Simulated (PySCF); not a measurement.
The aim was a calculation of C₂H₃O, charge +1, singlet, at a GFN2-xTB geometry with TPSS/6-31G* (PySCF).

PySCF was given this input:
```python
from pyscf import gto, scf, dft

mol = gto.M(
    atom='''
C    -0.01166182   -0.08945283   -1.26513497
C    -0.00757544   -0.00008331   -0.00740794
H     0.04865840    0.76815996   -1.92812251
H    -0.05703832   -1.03326988   -1.79977604
O     0.10024135    0.07934483    1.19620992
H    -0.67812734    0.16756814    1.79347667
''',
    basis='6-31g*',
    charge=1,
    verbose=3,
)

mf = dft.RKS(mol)
mf.xc = 'tpss,lyp'
mf.kernel()
```

What the program printed (banner, timings and long lists left out):

```
converged SCF energy = -152.898208187192
```

Why isn't this the intended calculation, and what should change?

The correlation part of another functional was typed. The run ends without an error, but with the wrong result: -152.89821 Eh against -152.87542 Eh for the correct input (-14.30 kcal/mol). Signs: functional in use tpss,lyp in place of tpss. Mend: 'tpss'.
```diff
 mf = dft.RKS(mol)
-mf.xc = 'tpss,lyp'
+mf.xc = 'tpss'
 mf.kernel()
```
